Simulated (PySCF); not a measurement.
Isomers of C6H6FN, mass 111.048 u with the commonest isotopes. Computed with PySCF, PBE0-D3(BJ)/def2-SVP geometry optimisation, gas phase. One conformer each, none proved a minimum here; rigid rotors.

**Question.** Order these by dipole moment, smallest first.
A. `[CH2:1]=[C:2]([F:3])[CH2:4]/[CH:5]=[CH:6]\[C:7]#[N:8]` with C1–C2–C4–C5 120°, C2–C4–C5–C6 -129°
B. `NC1=CC(F)=CC=C1`
C. `NC1=CC=C(F)C=C1`
D. `Nc1ccccc1F`

**Answer.** D (1.75 D), A (2.61 D), B (2.89 D), C (3.12 D).

**Question.** Order these by rotational constant C, largest first.
A. `Nc1cccc(F)c1`
B. `c1ccc(c(N)c1)F`
C. `[CH2:1]=[C:2]([F:3])[CH2:4]/[CH:5]=[CH:6]\[C:7]#[N:8]` with C1–C2–C4–C5 120°, C2–C4–C5–C6 -129°
D. `Nc1ccc(F)cc1`

**Answer.** B (1333 MHz), A (1214 MHz), D (1153 MHz), C (896.4 MHz).

**Question.** Order these by rotational constant B, smallest first.
A. `Nc1ccc(F)cc1`
B. `[CH2:1]=[C:2]([F:3])[CH2:4]/[CH:5]=[CH:6]\[C:7]#[N:8]` with C1–C2–C4–C5 120°, C2–C4–C5–C6 -129°
C. `Nc1cccc(F)c1`
D. `Nc1ccccc1F`

**Answer.** B (1047 MHz), A (1450 MHz), C (1798 MHz), D (2220 MHz).

| SMILES | point group | Ia (u·Å²) | Ib (u·Å²) | Ic (u·Å²) | κ | μa (D) | μb (D) | μc (D) |
| --- | --- | --- | --- | --- | --- | --- | --- | --- |
| Nc1ccc(F)cc1 | Cs | 89.97 | 348.57 | 438.16 | -0.87 | 2.98 | 0.00 | 0.94 |
| Nc1cccc(F)c1 | near Cs | 135.49 | 281.11 | 416.31 | -0.54 | 2.76 | 0.24 | 0.83 |
| C=C(F)C/C=C\C#N | C1 | 113.53 | 482.50 | 563.79 | -0.92 | 1.89 | 1.79 | 0.08 |
| Nc1ccccc1F | near Cs | 151.68 | 227.64 | 378.99 | -0.11 | 0.35 | 1.47 | 0.87 |

Cost: 4 timed runs behind this (PBE0-D3(BJ)/def2-SVP geometry optimisation; inputs of 14 atoms) needed 36 s to 1.8 min of wall time each, on one thread of Arm Neoverse V1 (where recorded). Some hosts were shared, so the times are rough.
